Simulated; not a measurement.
The terbium ion Tb8+, configuration [Kr] 4d10 4f(5/2: 5, 7/2: 0) 5s1 5p(1/2: 2, 3/2: 3) (not the ground configuration). All-electron calculation, Dirac Kohn-Sham, BLYP, spin-unpolarised, spherical densities, finite nucleus; Fermi nuclear charge, rms radius 5.06 fm. Program: a radial shooting solver on a logarithmic mesh with Libxc functionals.

Normalised radial functions P(r) = r R(r) (large component), r in bohr:

```
   r/bohr * 5p1/2, o 4f7/2, + 5p3/2 (the largest magnitude, 1.18, reaches the edge; | marks zero, & curves that meet)
 0.003006                             &
 0.004521                             &*
 0.006853                             o&
  0.01031                             o+*
   0.0155                             o +*
   0.0233                             o   +*
  0.03505                             o     &
   0.0527                             o     &
  0.07925                             |o*+
   0.1192                       * +   |  o
   0.1792                    &        |        o
   0.2695                            +|*               o
   0.4053                             |           +*            o
   0.6144                             |  * +                     o
   0.9239          * +                |                  o
    1.389      +*                     |        o
    2.089                    +*       | o
    3.142                            &o
```

5p1/2: eigenvalue -140.90 eV, 3 radial nodes at r = 0.0880, 0.261, 0.648 bohr, <r> = 1.26 bohr, 90 % of the charge inside 1.79 bohr. 4f7/2 (empty): eigenvalue -138.88 eV, 0 radial nodes, <r> = 0.700 bohr, 90 % of the charge inside 1.13 bohr. 5p3/2: eigenvalue -133.81 eV, 3 radial nodes at r = 0.0948, 0.276, 0.681 bohr, <r> = 1.32 bohr, 90 % of the charge inside 1.87 bohr.

Timing: the calculation behind this took 0.15 s of wall time on one thread (processor not recorded).
